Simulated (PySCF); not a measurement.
## 17O chemical shifts

[PySCF 2.14.0 with density-fitted response routines: shielding tensors at PBE0/pcSseg-1 (GIAO); geometry: GFN2-xTB; averaged over atoms made equivalent by symmetry, fast rotation or ring inversion; gas phase; a single conformation; non-relativistic]

Shieldings were converted by a linear fit to measured shifts: 17O: δ = 266.70 − 0.911σ (rms 10.7 ppm, 155 shifts, 12.2 ppm with the 3 outliers that the fit left out vs liquid water, solution or neat liquid). Occasional misses reach two or three times the rms, and more in compound classes unlike the fitted ones.

Give the 17O shifts of `CC[C@@]1(CC#N)CO[SiH2]O1`, `O=C(F)[C@]1(F)C[C@@H](C(F)(F)F)C1`, `CCO[Si@@H](O)n1cccc1`, `CO[C@@H]1CC=CO1`.

Answers


```json
{"compound": "[CH3:1][CH2:2][C@@:3]1([CH2:4][C:5]#[N:6])[CH2:7][O:8][SiH2:9][O:10]1", "environment": "O10: oxygen bonded to C, Si, in a 5-membered ring", "δ (ppm)": "25.3"}
{"compound": "[CH3:1][CH2:2][C@@:3]1([CH2:4][C:5]#[N:6])[CH2:7][O:8][SiH2:9][O:10]1", "environment": "O8: oxygen bonded to C, Si, in a 5-membered ring", "δ (ppm)": "-9.9"}
{"compound": "O=C(F)[C@]1(F)C[C@@H](C(F)(F)F)C1", "environment": "carbonyl oxygen", "δ (ppm)": "377.4"}
{"compound": "[CH3:1][CH2:2][O:3][Si@@H:4]([OH:5])[n:6]1[cH:7][cH:8][cH:9][cH:10]1", "environment": "O3: oxygen bonded to C, Si", "δ (ppm)": "11.0"}
{"compound": "[CH3:1][CH2:2][O:3][Si@@H:4]([OH:5])[n:6]1[cH:7][cH:8][cH:9][cH:10]1", "environment": "O5: oxygen bonded to Si, H", "δ (ppm)": "10.5"}
{"compound": "[CH3:1][O:2][C@@H:3]1[CH2:4][CH:5]=[CH:6][O:7]1", "environment": "O7: ether oxygen", "δ (ppm)": "116.8"}
{"compound": "[CH3:1][O:2][C@@H:3]1[CH2:4][CH:5]=[CH:6][O:7]1", "environment": "O2: ether oxygen", "δ (ppm)": "37.3"}
```

Cost: 4 timed runs behind this (PBE0/pcSseg-1 NMR shielding; inputs of 15 to 21 atoms) took 16 s to 2.2 min of wall time each, on one thread of Arm Neoverse N1 or Intel Xeon at 2.5 GHz (where recorded). Some hosts were shared with other jobs, which can slow a run.
